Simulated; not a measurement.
Program: an electronic-structure code.

Input:

```yaml
crystal:
  periodic: [false, false, false]
  atoms:
    - { symbol: C, position_ang: [-1.505509, 0.805861, 0.102508] }
    - { symbol: Si, position_ang: [-0.226576, -0.48761, -0.465131] }
    - { symbol: Al, position_ang: [1.781196, 0.40606, -1.539695] }
    - { symbol: Sb, position_ang: [0.671424, -1.872725, 1.588608] }
    - { symbol: H, position_ang: [-2.328572, 0.322828, 0.666265] }
    - { symbol: H, position_ang: [-1.025282, 1.555862, 0.762057] }
    - { symbol: H, position_ang: [-1.939967, 1.336701, -0.769322] }
    - { symbol: H, position_ang: [-0.907394, -1.5325, -1.322375] }
    - { symbol: H, position_ang: [2.139629, 1.96994, -1.442138] }
    - { symbol: H, position_ang: [2.819281, -0.58671, -2.258803] }
    - { symbol: H, position_ang: [1.397065, -0.44094, 2.26019] }
    - { symbol: H, position_ang: [-0.798297, -1.532068, 2.451735] }
basis:
  gaussian: { orbitals: def2-SVP }
hamiltonian:
  xc: pbe
  dispersion: d4
neb:
  order_check: false
  images: 7
  f_tol: 0.05
  max_iterations: 8
  final_atoms:
    - { symbol: C, position_ang: [-1.84577512, 1.10125896, -0.06635131] }
    - { symbol: Si, position_ang: [-0.61566711, -0.30462238, -0.42157887] }
    - { symbol: Al, position_ang: [1.73450119, 0.07438718, -0.83172482] }
    - { symbol: Sb, position_ang: [0.54826928, -1.02035059, 1.86801585] }
    - { symbol: H, position_ang: [-2.6678618, 0.77809466, 0.60246425] }
    - { symbol: H, position_ang: [-1.32507537, 1.96144707, 0.39961899] }
    - { symbol: H, position_ang: [-2.29278571, 1.45374167, -1.01893163] }
    - { symbol: H, position_ang: [-1.32971247, -1.55259636, -0.87407694] }
    - { symbol: H, position_ang: [2.64432218, -1.08137146, -1.46182173] }
    - { symbol: H, position_ang: [2.25980731, 1.55762169, -0.51510623] }
    - { symbol: H, position_ang: [2.08918773, -0.43605865, 1.14875918] }
    - { symbol: H, position_ang: [0.87778786, -2.5868528, 1.20463227] }
  initial_path: idpp
  optimiser: bfgs
```

Command:

```bash
$ dft run input.yaml --threads 2 --pin off --max-ram 3072MiB --backend cpu --events-out ev --progress --plain --runs-dir out
```

**Question.** What happens when this is run?

**Answer.** The program refused the input.

```
Error: YAML parse error: error: line 40 column 14: unknown variant `bfgs`, expected one of quadratic_models, fire, lbfgs
  --> <input>:40:14
   |
38 |     - { symbol: H, position_ang: [0.87778786, -2.5868528, 1.20463227] }
39 |   initial_path: idpp
40 |   optimiser: bfgs
   |              ^ unknown variant `bfgs`, expected one of quadratic_models, fire, lbfgs
```

A run of the PBE-D4/def2-SVP path search behind this (12 atoms in its input) lasted 0.01 s of wall time on 2 threads of Arm Neoverse V1. The host was shared, and the program was a development build.
